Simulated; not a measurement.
Pu29+, configuration [Kr] 4d10 4f14 5s2 5p3 (the NIST ground configuration). Method: Dirac Kohn-Sham, PBE, spin-unpolarised, spherical densities, finite nucleus; open shells fill j = l - 1/2 first; Fermi nuclear charge, rms radius 5.8948 fm; computed with a radial shooting solver on a logarithmic mesh with Libxc functionals.

Normalised radial functions P(r) = r R(r) (large component), r in bohr:

```
   r/bohr * 4d5/2 (the largest magnitude, 1.86, reaches the edge; | marks zero)
 0.001523                             *
 0.001983                             *
 0.002582                             *
 0.003336                             *
 0.004343                             *
 0.005656                             *
 0.007364                             *
 0.009513                             *
  0.01239                             |*
  0.01613                             |*
    0.021                             | *
  0.02713                             |   *
  0.03533                             |     *
    0.046                             |         *
   0.0599                             |             *
  0.07737                             |                *
   0.1007                             |               *
   0.1312                             |         *
   0.1708                          *  |
   0.2224           *                 |
   0.2873  *                          |
   0.3741   *                         |
   0.4872            *                |
   0.6344                     *       |
   0.8195                           * |
    1.067                             *
    1.389                             *
    1.809                             *
```

4d5/2: eigenvalue -1535.4 eV, 1 radial node at r = 0.162 bohr, <r> = 0.345 bohr, 90 % of the charge inside 0.508 bohr.

The run behind this took 0.17 s on one thread (processor not recorded).
